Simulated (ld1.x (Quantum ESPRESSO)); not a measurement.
## How hard is this calcium TM potential?

```
Element                 : calcium
Generator               : ld1.x (Quantum ESPRESSO) 7.5
Type                    : norm-conserving Troullier–Martins (Kleinman–Bylander form)
Functional              : LDA (PZ)
Relativity              : scalar-relativistic
Frozen core             : [Ne]
Valence charge          : 10
Reference configuration : 3s2 3p6 3d0 4s1.5 4p0 (charge +0.5)
Partial waves           : 3s (bound): rc 1.50 bohr; 3p (bound): rc 2.00 bohr; 3d (bound, empty): rc 1.80 bohr
Local potential         : the d channel
Core correction         : Bessel-smoothed model core, default radius (core density twice the valence density)
```

Occupied shells without a wave of their own: 4s. They enter only through the test configuration that unscreens the potential, and ld1.x also counts them in the model core charge.

The pseudo-atom Hamiltonian at the reference potential is diagonalised in spherical Bessel functions j_l(qr) that vanish at 20 bohr, with q² up to the cutoff. All-electron valence levels (Ry): 3s -3.6840, 4s -0.4729, 3p -2.2979, 4p -0.2686, 3d -0.3815.

Question: How do the lowest levels (Ry) of each channel move with the cutoff, and are there ghosts?

Answer:

```tsv
cutoff (Ry)	s #1	s #2	s #3	p #1	p #2	p #3	d #1	d #2	f #1	f #2	Σ f·Δε (mRy)
8	-3.6004	-0.4731	-0.0963	-1.7291	-0.2211	-0.0313	-0.1404	-0.0070	0.0199	0.1179	3592.3
12	-3.6052	-0.4777	-0.0975	-2.0687	-0.2479	-0.0386	-0.1596	-0.0139	0.0199	0.1179	1538.2
15	-3.6121	-0.4777	-0.0976	-2.2055	-0.2586	-0.0413	-0.1724	-0.0180	0.0199	0.1179	703.0
21	-3.6476	-0.4778	-0.0976	-2.2786	-0.2645	-0.0428	-0.2219	-0.0307	0.0199	0.1179	193.6
30	-3.6739	-0.4779	-0.0977	-2.2972	-0.2665	-0.0434	-0.2938	-0.0433	0.0199	0.1179	29.3
40	-3.6799	-0.4789	-0.0980	-2.2977	-0.2667	-0.0434	-0.3591	-0.0513	0.0199	0.1178	13.0
45	-3.6799	-0.4795	-0.0982	-2.2977	-0.2667	-0.0434	-0.3697	-0.0524	0.0199	0.1178	11.9
55	-3.6813	-0.4807	-0.0986	-2.2978	-0.2667	-0.0435	-0.3801	-0.0534	0.0199	0.1178	6.7
70	-3.6834	-0.4812	-0.0988	-2.2979	-0.2668	-0.0435	-0.3815	-0.0536	0.0199	0.1178	1.3
80	-3.6838	-0.4812	-0.0988	-2.2979	-0.2668	-0.0435	-0.3815	-0.0536	0.0199	0.1178	0.5
100	-3.6839	-0.4812	-0.0988	-2.2979	-0.2668	-0.0435	-0.3815	-0.0536	0.0199	0.1178	0.3
400	-3.6840	-0.4812	-0.0988	-2.2979	-0.2668	-0.0435	-0.3815	-0.0536	0.0199	0.1178	0.0
```

Result: no extra level below or beside the all-electron valence levels (s, p, d, f tested); 10 mRy is reached at 50 Ry and 1 mRy at 80 Ry.

ld1.x takes every shell without a wave as core, so the model core holds the 4s electrons as well and exchange and correlation see them twice. This cancels in the reference configuration, but the file is broken for other ones, and its errors say nothing about a proper core correction. Its largest configuration-test error is -849 meV.

Time and hardware: the run behind this took 1.2 s (wall time) on one thread (processor not recorded).
